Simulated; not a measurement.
```yaml
crystal:
  periodic: [false, false, false]
  atoms:
    - {symbol: Ga, position_ang: [0.955927, 1.643001, 0.005790]}
    - {symbol: Cl, position_ang: [3.101767, 1.799589, 0.070433]}
    - {symbol: Cl, position_ang: [-0.069411, 3.536501, -0.022253]}
    - {symbol: C, position_ang: [-0.025985, -0.077106, -0.006535]}
    - {symbol: C, position_ang: [-0.814594, -0.160586, 1.302043]}
    - {symbol: C, position_ang: [0.968551, -1.229395, -0.114750]}
    - {symbol: C, position_ang: [-0.982037, -0.064999, -1.199743]}
    - {symbol: H, position_ang: [-1.406704, -1.094368, 1.320970]}
    - {symbol: H, position_ang: [-0.156926, -0.176592, 2.186206]}
    - {symbol: H, position_ang: [-1.520739, 0.677156, 1.416874]}
    - {symbol: H, position_ang: [1.682934, -1.242842, 0.722895]}
    - {symbol: H, position_ang: [1.553869, -1.187127, -1.046493]}
    - {symbol: H, position_ang: [0.428099, -2.193715, -0.106676]}
    - {symbol: H, position_ang: [-0.447204, -0.016440, -2.161958]}
    - {symbol: H, position_ang: [-1.686058, 0.781077, -1.159761]}
    - {symbol: H, position_ang: [-1.581480, -0.994145, -1.207043]}
basis:
  gaussian: {orbitals: def2-TZVPD}
total_charge: -1
magnetization: {spin_polarized: true, initial_magnetization: 1}
hamiltonian: {xc: pbe0, dispersion: d4}
scf: {omitted_lower_state_checks: [starts]}
output: {orbitals: {seedname: orbitals}}
```

```sh
$ dft run in.yaml --threads 4 --pin off --events-out ev --progress --plain --max-ram 4787MiB
```

Q: Does this run fit into the memory that it is given?

A: No. It has 375 basis functions, and the program plans for 5.06 GiB where 4.67 GiB are given.

The PBE0-D4/def2-TZVPD single point behind this (16 atoms in its input) lasted 11 s of wall time on 4 threads of Intel Xeon at 2.5 GHz. The host was shared, so the time is rough. The program was a development build.
